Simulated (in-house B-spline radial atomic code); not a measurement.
Inner levels of curium as electrons are removed. A shift is the extra binding of the orbital against the neutral atom ([Rn] 5f7 6d1 7s2). Computed with a radial B-spline atomic code at the basis-set limit: non-relativistic Hartree-Fock, average of the configuration, point nuclei.

This level leaves out relativity, spin-orbit splitting included, which matters for heavy ions.

```
  ion   configuration  shift of 2p (eV)  shift of 1s (eV)  shift of 2s (eV)  radius of 2p (bohr)  radius of 1s (bohr)  radius of 2s (bohr)  Σ<r²> (bohr²)  change of density at nucleus (bohr⁻³)
Cm38+  [Kr] 4d10 4f12           1305.16           1318.61           1301.75             0.055462             0.015746             0.065747         3.9645                                -829.68
Cm39+  [Kr] 4d10 4f11           1388.64            1400.7           1385.56             0.055464             0.015746             0.065749         3.8109                                -772.38
Cm40+  [Kr] 4d10 4f10                 ?                 ?                 ?                    ?                    ?                    ?              ?                                      ?
Cm41+   [Kr] 4d10 4f9                 ?                 ?                 ?                    ?                    ?                    ?              ?                                      ?
Cm42+   [Kr] 4d10 4f8           1647.86           1655.52           1645.78              0.05547             0.015746             0.065754         3.3799                                -589.66
Cm43+   [Kr] 4d10 4f7           1737.17            1743.3           1735.43             0.055472             0.015746             0.065756         3.2453                                -525.13
Cm44+   [Kr] 4d10 4f6                 ?                 ?                 ?                    ?                    ?                    ?              ?                                      ?
Cm45+   [Kr] 4d10 4f5           1920.11           1923.08           1919.07             0.055475             0.015746             0.065759         2.9886                                -390.66
Cm46+   [Kr] 4d10 4f4           2013.73           2015.09           2013.06             0.055477             0.015747             0.065761         2.8661                                -320.74
Cm47+   [Kr] 4d10 4f3           2108.79           2108.49           2108.48             0.055479             0.015747             0.065762         2.7473                                -249.01
```

Problem. Fill in the row of Cm40+.

Solution. shift of 2p (eV): 1473.59; shift of 1s (eV): 1484.22; shift of 2s (eV): 1470.84; radius of 2p (bohr): 0.055466; radius of 1s (bohr): 0.015746; radius of 2s (bohr): 0.06575; Σ<r²> (bohr²): 3.6624; change of density at nucleus (bohr⁻³): -713.27.

Problem. Fill in the row of Cm41+.

Solution. shift of 2p (eV): 1560; shift of 1s (eV): 1569.16; shift of 2s (eV): 1557.58; radius of 2p (bohr): 0.055468; radius of 1s (bohr): 0.015746; radius of 2s (bohr): 0.065752; Σ<r²> (bohr²): 3.5188; change of density at nucleus (bohr⁻³): -652.38.

Problem. Fill in the row of Cm44+.

Solution. shift of 2p (eV): 1827.92; shift of 1s (eV): 1832.49; shift of 2s (eV): 1826.53; radius of 2p (bohr): 0.055473; radius of 1s (bohr): 0.015746; radius of 2s (bohr): 0.065757; Σ<r²> (bohr²): 3.115; change of density at nucleus (bohr⁻³): -458.81.

Timing: 11 timed runs behind this took 0.05 to 0.15 s of wall time each (median 0.08 s), on one thread (processor not recorded).
